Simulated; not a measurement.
Values are calculated unless marked as measured or tabulated.
All-electron atom: the boron ion B3+ in 1s1.5 2p0.5 (fractional occupations, a model configuration). Level of theory: scalar-relativistic Kohn-Sham, PBE, spin-unpolarised, spherical densities, point nucleus (a radial shooting solver on a logarithmic mesh with Libxc functionals).

Normalised radial functions P(r) = r R(r), r in bohr:

```
   r/bohr * 1s, o 2p (the largest magnitude, 1.6, reaches the edge; | marks zero, & curves that meet)
  0.01562 o          *
  0.01939 o            *
  0.02406 o               *
   0.0301 o                  *
  0.03736 o                      *
  0.04637 o                          *
  0.05755 |o                              *
    0.072 |o                                   *
  0.08936 | o                                       *
   0.1109 | o                                            *
   0.1387 |  o                                                *
   0.1722 |    o                                                *
   0.2137 |      o                                               *
   0.2674 |        o                                           *
   0.3318 |            o                                  *
   0.4118 |               o                        *
   0.5111 |                   o           *
   0.6395 |                     * o
   0.7936 |            *              o
    0.985 |      *                     o
    1.232 |  *                        o
    1.529 |*                       o
    1.898 *                  o
    2.375 *           o
    2.947 *      o
    3.658 *  o
     4.54 *o
     5.68 &
    7.049 &
    8.748 &
```

1s: eigenvalue -253.10 eV, 0 radial nodes, <r> = 0.316 bohr, 90 % of the charge inside 0.567 bohr. 2p: eigenvalue -42.594 eV, 0 radial nodes, <r> = 1.31 bohr, 90 % of the charge inside 2.12 bohr.

The run behind this took 0.06 s of wall time on one thread (processor not recorded).
